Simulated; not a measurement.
Results of a calculation; reference values are marked as such.
Isoelectronic series with 83 electrons, all held in the configuration [Hg] 6p3, which need not be the ground one along the series. Code: a radial shooting solver on a logarithmic mesh with Libxc functionals. Model: scalar-relativistic Kohn-Sham, r2SCAN, spin-unpolarised, spherical densities, finite nucleus; meta-GGA in the generalised Kohn-Sham scheme; Fermi nuclear charge, rms radius of each element as measured or else 0.836 A^(1/3) + 0.57 fm. Total energies (hartree) and orbital eigenvalues (eV):

\begin{tabular}{lrrrr}
ion & E (hartree) & 6p & 6s & 5d \\ \hline
Bi & -21526.8014 & -4.6939 & -14.9319 & -27.8770 \\
Rn3+ & -23547.9054 & -34.7675 & -51.5407 & -78.5432 \\
Ac6+ & -25686.8231 & -76.4514 & -100.2566 & -144.4580 \\
U9+ & -27946.3634 & -127.7090 & -159.2917 & -223.1024 \\
Am12+ & -30332.5034 & -187.8118 & -228.1447 & -313.5361 \\
Cf15+ & -32851.1382 & -256.4001 & -306.6820 & -415.2687 \\
Md18+ & -35507.1966 & -333.2809 & -394.9362 & -528.0127 \\
Rf21+ & -38308.4731 & -418.3500 & -493.0786 & -651.5843 \\
Bh24+ & -41264.2264 & -511.5592 & -601.3879 & -785.8633 \\
Ds27+ & -44382.5132 & -612.9008 & -720.1952 & -930.7763 \\
\end{tabular}

Timing: 10 timed runs behind this needed 0.12 to 0.2 s of wall time each (median 0.14 s), on one thread (processor not recorded).
